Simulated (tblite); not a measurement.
Compound: C₆H₁₀GeSSi.
Bonds: C1–C2, C2–S3 (double), C2–C4, C4–C5 (double), C5–Si6, Si6–C7, C7–C8 (double), C8–Ge9, C4–Ge9. Hydrogens: H10, H11, H12 on C1; H13 on C5; H14, H15 on Si6; H16 on C7; H17 on C8; H18, H19 on Ge9.

Computed with GFN2-xTB (tblite), gas phase: L-BFGS steps from a force-field or distance-geometry start until the largest atomic force falls under 0.01 eV/Å.

Step 24: E = -673.3205 eV
```
atom  x, y, z in Å  |  force x, y, z in eV/Å
C1     -2.9809   -0.7525   -0.0036    0.047   0.013  -0.002
C2     -1.9219    0.0273   -0.7168   -0.070   0.026  -0.037
S3     -2.2656    0.7081   -2.1672   -0.026   0.031  -0.023
C4     -0.6067    0.2091   -0.1634   -0.049  -0.044   0.054
C5     -0.2301   -0.2900    1.0281    0.097  -0.041   0.037
Si6     1.5252   -0.0677    1.6811    0.083   0.037   0.060
C7      2.6363   -0.4330    0.2036   -0.042  -0.023   0.030
C8      2.3393    0.0862   -0.9832    0.008  -0.020   0.026
Ge9     0.7536    1.2005   -1.2094    0.003  -0.003  -0.064
H10    -3.9166   -0.6825   -0.5572    0.065  -0.042   0.071
H11    -3.1293   -0.3724    1.0082   -0.008   0.020  -0.047
H12    -2.6905   -1.8026    0.0773   -0.005   0.056  -0.034
H13    -0.9235   -0.8794    1.6157   -0.058   0.036   0.009
H14     1.7615   -1.0117    2.7809   -0.018  -0.002  -0.047
H15     1.7190    1.3263    2.1236   -0.034  -0.083  -0.020
H16     3.4885   -1.0934    0.3178    0.027   0.013   0.017
H17     2.9348   -0.1518   -1.8570    0.057   0.041   0.009
H18     0.9445    2.5252   -0.5182   -0.011  -0.007  -0.020
H19     0.5526    1.4635   -2.6677   -0.068  -0.008  -0.020
```

Step 25: E = -673.3231 eV
```
atom  x, y, z in Å  |  force x, y, z in eV/Å
C1     -2.9805   -0.7502   -0.0042    0.039  -0.008  -0.010
C2     -1.9211    0.0302   -0.7172   -0.106   0.022  -0.016
S3     -2.2648    0.7154   -2.1663   -0.022   0.011   0.013
C4     -0.6067    0.2108   -0.1616   -0.055  -0.051   0.033
C5     -0.2279   -0.2857    1.0301    0.086  -0.045   0.026
Si6     1.5293   -0.0711    1.6831    0.049   0.033   0.058
C7      2.6399   -0.4305    0.2052   -0.057  -0.011   0.040
C8      2.3389    0.0930   -0.9786    0.022  -0.050   0.018
Ge9     0.7481    1.1960   -1.2127    0.051   0.053  -0.048
H10    -3.9157   -0.6878   -0.5594    0.060  -0.012   0.061
H11    -3.1337   -0.3683    1.0068    0.003   0.012  -0.065
H12    -2.6907   -1.8007    0.0776    0.016   0.066  -0.017
H13    -0.9241   -0.8714    1.6165   -0.066   0.017   0.042
H14     1.7625   -1.0251    2.7735   -0.017  -0.014  -0.028
H15     1.7238    1.3174    2.1389   -0.030  -0.067  -0.021
H16     3.4931   -1.0900    0.3181    0.027   0.023   0.004
H17     2.9330   -0.1418   -1.8530    0.084   0.033  -0.020
H18     0.9365    2.5271   -0.5314   -0.017  -0.014  -0.033
H19     0.5504    1.4418   -2.6730   -0.067   0.001  -0.036
```

Step 26: E = -673.3254 eV
```
atom  x, y, z in Å  |  force x, y, z in eV/Å
C1     -2.9802   -0.7481   -0.0050    0.018  -0.019  -0.014
C2     -1.9219    0.0336   -0.7169   -0.086   0.021   0.012
S3     -2.2641    0.7234   -2.1646   -0.021  -0.001   0.042
C4     -0.6074    0.2118   -0.1587   -0.028  -0.037  -0.001
C5     -0.2245   -0.2819    1.0330    0.032  -0.046   0.004
Si6     1.5345   -0.0743    1.6868   -0.007   0.003   0.034
C7      2.6429   -0.4277    0.2076   -0.047  -0.003   0.032
C8      2.3388    0.0995   -0.9737    0.031  -0.062  -0.002
Ge9     0.7432    1.1926   -1.2172    0.071   0.069  -0.022
H10    -3.9137   -0.6933   -0.5616    0.024   0.016   0.033
H11    -3.1394   -0.3640    1.0040    0.016   0.009  -0.058
H12    -2.6910   -1.7979    0.0781    0.047   0.048   0.003
H13    -0.9254   -0.8626    1.6188   -0.052   0.007   0.067
H14     1.7631   -1.0411    2.7647   -0.012  -0.030   0.000
H15     1.7296    1.3065    2.1565   -0.023  -0.025  -0.013
H16     3.4983   -1.0852    0.3184    0.020   0.033  -0.003
H17     2.9324   -0.1308   -1.8494    0.101   0.023  -0.028
H18     0.9265    2.5308   -0.5479   -0.021  -0.015  -0.042
H19     0.5485    1.4181   -2.6805   -0.063   0.009  -0.042
```

Step 27: E = -673.3272 eV
```
atom  x, y, z in Å  |  force x, y, z in eV/Å
C1     -2.9802   -0.7468   -0.0059   -0.003  -0.017  -0.012
C2     -1.9237    0.0366   -0.7155   -0.027   0.023   0.032
S3     -2.2637    0.7302   -2.1619   -0.026  -0.001   0.049
C4     -0.6085    0.2120   -0.1559    0.012  -0.014  -0.026
C5     -0.2213   -0.2795    1.0358   -0.031  -0.044  -0.018
Si6     1.5388   -0.0772    1.6910   -0.055  -0.034   0.004
C7      2.6448   -0.4250    0.2102   -0.022  -0.001   0.009
C8      2.3393    0.1041   -0.9698    0.032  -0.052  -0.025
Ge9     0.7404    1.1910   -1.2218    0.059   0.039  -0.004
H10    -3.9117   -0.6972   -0.5638   -0.020   0.030   0.002
H11    -3.1450   -0.3604    1.0007    0.022   0.011  -0.031
H12    -2.6907   -1.7951    0.0790    0.072   0.015   0.017
H13    -0.9268   -0.8551    1.6223   -0.029   0.007   0.075
H14     1.7634   -1.0565    2.7570   -0.008  -0.039   0.021
H15     1.7350    1.2965    2.1728   -0.017   0.014  -0.002
H16     3.5030   -1.0799    0.3183    0.010   0.039  -0.001
H17     2.9334   -0.1213   -1.8469    0.104   0.014  -0.015
H18     0.9166    2.5353   -0.5645   -0.018  -0.004  -0.043
H19     0.5472    1.3976   -2.6885   -0.056   0.014  -0.034
```

Problem. Estimate the geometry and energy of step 28. (The exact step hangs on the optimiser's Hessian estimate; all steps are aligned on step 27, rigid shifts and turns removed.)

Solution. E = -673.3289 eV, largest force 0.107 eV/Å
```
atom  x, y, z in Å  |  force x, y, z in eV/Å
C1     -2.9806   -0.7459   -0.0068   -0.019  -0.008  -0.006
C2     -1.9259    0.0398   -0.7134    0.038   0.022   0.039
S3     -2.2634    0.7366   -2.1584   -0.037   0.009   0.041
C4     -0.6092    0.2120   -0.1538    0.045   0.005  -0.038
C5     -0.2191   -0.2780    1.0381   -0.081  -0.038  -0.028
Si6     1.5417   -0.0805    1.6952   -0.085  -0.061  -0.022
C7      2.6462   -0.4224    0.2129    0.003   0.000  -0.017
C8      2.3404    0.1074   -0.9667    0.029  -0.030  -0.046
Ge9     0.7389    1.1902   -1.2265    0.034  -0.014   0.002
H10    -3.9102   -0.7003   -0.5661   -0.051   0.034  -0.023
H11    -3.1501   -0.3571    0.9970    0.022   0.013   0.004
H12    -2.6891   -1.7923    0.0804    0.087  -0.017   0.027
H13    -0.9283   -0.8481    1.6271   -0.007   0.012   0.069
H14     1.7634   -1.0719    2.7502   -0.006  -0.039   0.032
H15     1.7400    1.2873    2.1883   -0.014   0.034   0.004
H16     3.5075   -1.0742    0.3181    0.002   0.042   0.007
H17     2.9362   -0.1122   -1.8447    0.100   0.004   0.007
H18     0.9066    2.5397   -0.5815   -0.013   0.014  -0.037
H19     0.5453    1.3791   -2.6968   -0.048   0.017  -0.016
```

The energy changes by -0.0017 eV. The first-order estimate −F·Δx gives -0.0022 eV and the mean of the old and new forces, exact on a quadratic surface, -0.0017 eV. The step makes an angle of 78° with the force vector and moves no atom by more than 0.020 Å.

What follows is the cost of the whole relaxation. The run took 1.3 s of wall time on one thread, Arm Neoverse V2 (aarch64), no GPU, on a shared host.
